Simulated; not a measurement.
C2H8N2OW, SMILES `C[O][W]([CH3])(=[NH])=[NH]`. Total charge 0; spin multiplicity 1. W takes the def2 core potential.

```xyz
14

C    -2.235    0.915    0.813
O    -1.107    0.828   -0.015
W     0.624    0.097    0.016
C     0.841   -1.277   -1.590
N     0.903   -0.874    1.449
N     1.877    1.287   -0.272
H    -2.288    1.910    1.265
H    -3.132    0.761    0.207
H    -2.207    0.162    1.606
H     1.838   -1.721   -1.603
H     0.684   -0.756   -2.539
H     0.106   -2.081   -1.490
H     1.421   -1.131    2.274
H     2.674    1.881   -0.119
```

Question: List the harmonic frequencies (cm⁻¹, unscaled) at PBE0-D4/def2-TZVP. (Estimate.)

Answer: the program gave: 60, 94, 102, 164, 192, 211, 229, 263, 287, 391, 544, 569, 590, 639, 664, 702, 726, 982, 1026, 1165, 1178, 1190, 1216, 1424, 1434, 1473, 1487, 1492, 3025, 3040, 3100, 3107, 3127, 3144, 3651, 3677.

Question: Is this a minimum?

Answer: Yes, all 36 modes are real.

Question: Give the ideal-gas thermochemistry at 298.15 K and 1 bar (rigid rotor, harmonic oscillator; point group C1, symmetry number 1).

Answer: Zero-point energy 277.3 kJ/mol; H(298) − E = 305.5 kJ/mol; entropy 410.1 J/(mol·K), of which translation 178.2, rotation 116.9, vibration 114.9; G(298) − E = 183.2 kJ/mol. Modes under 100 cm⁻¹ are hindered rotations or soft bends, so the harmonic entropy is rough.

Question: And at 400, 500, 600, 800 and 1000 K?

Answer: 
```json
{"T (K)": "400", "H − E (kJ/mol)": "321.7", "S (J/mol/K)": "456.7", "G − E (kJ/mol)": "139.1"}
{"T (K)": "500", "H − E (kJ/mol)": "340.0", "S (J/mol/K)": "497.3", "G − E (kJ/mol)": "91.3"}
{"T (K)": "600", "H − E (kJ/mol)": "360.1", "S (J/mol/K)": "533.9", "G − E (kJ/mol)": "39.7"}
{"T (K)": "800", "H − E (kJ/mol)": "404.5", "S (J/mol/K)": "597.7", "G − E (kJ/mol)": "-73.6"}
{"T (K)": "1000", "H − E (kJ/mol)": "453.4", "S (J/mol/K)": "652.1", "G − E (kJ/mol)": "-198.7"}
```

Wall-clock times of runs on this molecule (14 atoms): PBE0-D4/def2-TZVP relaxation, 1.8 min; PBE0-D4/def2-TZVP vibrational analysis, 5 min. They ran on 4 threads of AMD EPYC 7R43. The hosts were shared, and the program was a development build.
